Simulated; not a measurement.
Species: Bk II. Configuration: [Rn] 5f9 7s0.5 7p0.5 (fractional occupations, a model configuration). Calculated with a radial shooting solver on a logarithmic mesh with Libxc functionals: Dirac Kohn-Sham, PBE, spin-unpolarised, spherical densities, finite nucleus; open shells fill j = l - 1/2 first; Fermi nuclear charge, rms radius 5.82 fm (estimated from 0.836 A^(1/3) + 0.57 fm).

Radial electron density D(r) = 4 pi r^2 rho(r):

| r (bohr) | D(r) (e/bohr) |
|---|---|
| 0.002269 | 77.03 |
| 0.003176 | 104.0 |
| 0.004408 | 130.4 |
| 0.00612 | 149.9 |
| 0.008495 | 155.1 |
| 0.01179 | 145.2 |
| 0.0165 | 135.1 |
| 0.02291 | 148.6 |
| 0.0318 | 181.0 |
| 0.04415 | 186.4 |
| 0.06128 | 158.1 |
| 0.08575 | 168.6 |
| 0.119 | 183.8 |
| 0.1653 | 130.3 |
| 0.2294 | 129.6 |
| 0.321 | 121.3 |
| 0.4456 | 59.13 |
| 0.6186 | 46.14 |
| 0.8588 | 32.40 |
| 1.192 | 17.78 |
| 1.668 | 8.987 |
| 2.316 | 2.930 |
| 3.215 | 0.7541 |
| 4.463 | 0.2760 |
| 6.195 | 0.07793 |
| 8.669 | 0.008368 |
| 12.03 | 0.0002417 |

D(r) has 4 maxima, at r = 0.00797, 0.0388, 0.109, 0.267 bohr, and minima at 0.0168, 0.0685, 0.192 bohr, inside which lie 2.11, 10.83, 30.24 electrons.

Cost: the calculation behind this took 0.25 s on one thread (processor not recorded).
